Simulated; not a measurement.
Compare A (`C[SiH](Cl)[NH][AlH2]`) with its isomer B (`[NH2][AlH][CH2][SiH2]Cl`).

Computed with an electronic-structure code on PBE0-D4/def2-TZVP structures; ΔE is electronic, products minus reactants. CCSD(T)/CBS is the MP2 limit (def2-TZVPP, def2-QZVPP) plus CCSD(T) − MP2 in def2-TZVPP, frozen cores. DFT in def2-TZVPP. B3LYP here is the variant with VWN-RPA as its local correlation; programs differ in this. One conformer a species, not always the lowest.

Task: Which is lower in electronic energy at CCSD(T)/CBS, and by how much? (Best estimate.)

Result: the program gave: A, by 54.4 kJ/mol.

Task: Give E(B) − E(A) in kJ/mol with CCSD/def2-TZVPP, B2PLYP, CCSD(T)/def2-TZVPP, B3LYP-D4, ωB97M-V, r2SCAN-D4, B3LYP. (An estimate is asked.)

Result: the program gave: CCSD/def2-TZVPP 57.3, B2PLYP 57.0, CCSD(T)/def2-TZVPP 56.0, B3LYP-D4 55.4, ωB97M-V 54.9, r2SCAN-D4 52.9, B3LYP 55.8. None reverses the order clearly.

Largest T1 diagnostic: 0.010.

From PBE to PBE0 (25 % exact exchange), in def2-TZVPP and without D4, E(B) − E(A) moves by +3.3 kJ/mol. In def2-TZVPP, CCSD(T) changes the Hartree–Fock value by −12.2 kJ/mol (the triples alone add −1.3 kJ/mol) and MP2 changes it by −11.5 kJ/mol.

Wall times of runs on species here (12 atoms): PBE0-D4/def2-TZVPP single point (2 runs), 3.1 to 5.5 s each; CCSD(T)/def2-TZVPP single point (2 runs), 2 to 4.4 min each. They ran on 4 threads of Arm Neoverse V1 or Intel Xeon Platinum 8488C. The hosts were shared with other jobs. The program was a development build.
